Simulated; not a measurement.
Problem. These are the eigenvalues of the occupied orbitals of an atom or ion with whole-number occupations (hartree). All-electron calculation, scalar-relativistic Kohn-Sham, PBE, spin-polarised, spherical densities, point nucleus. Program: a radial shooting solver on a logarithmic mesh with Libxc functionals.

orbital  eigenvalue
1s up     -3649.211
1s down   -3649.201
2s up     -683.6951
2s down   -683.6884
2p up     -583.0813
2p down   -583.0718
3s up     -184.9664
3s down   -184.9218
3p up     -156.5127
3p down   -156.4658
3d up     -129.3869
3d down   -129.3494
4s up     -60.90982
4s down   -60.83805
4p up     -51.48821
4p down   -51.41822
4d up     -41.20150
4d down   -41.12990
4f up     -30.03954
4f down   -29.96060
5s up     -27.36168
5s down   -27.24919
5p up     -24.04588

Which element is it, and in what charge state? The configuration may be excited. Open shells, if any, are filled with parallel spins first.

Solution. Z = 86, radon, charge +24: Rn24+ in [Kr] 4d10 4f13 5s2 5p1. The list shows which subshells hold electrons but not how many an open one holds; the 1s level, -3649.2 hartree, gives Z - s = 85.4 by -(Z - s)^2/2, which with screening and relativity narrows Z to a few neighbours, and the depths of the outer levels then fix element, charge and occupations together.

Run time: the calculation behind this took 0.26 s of wall time on one thread (processor not recorded).
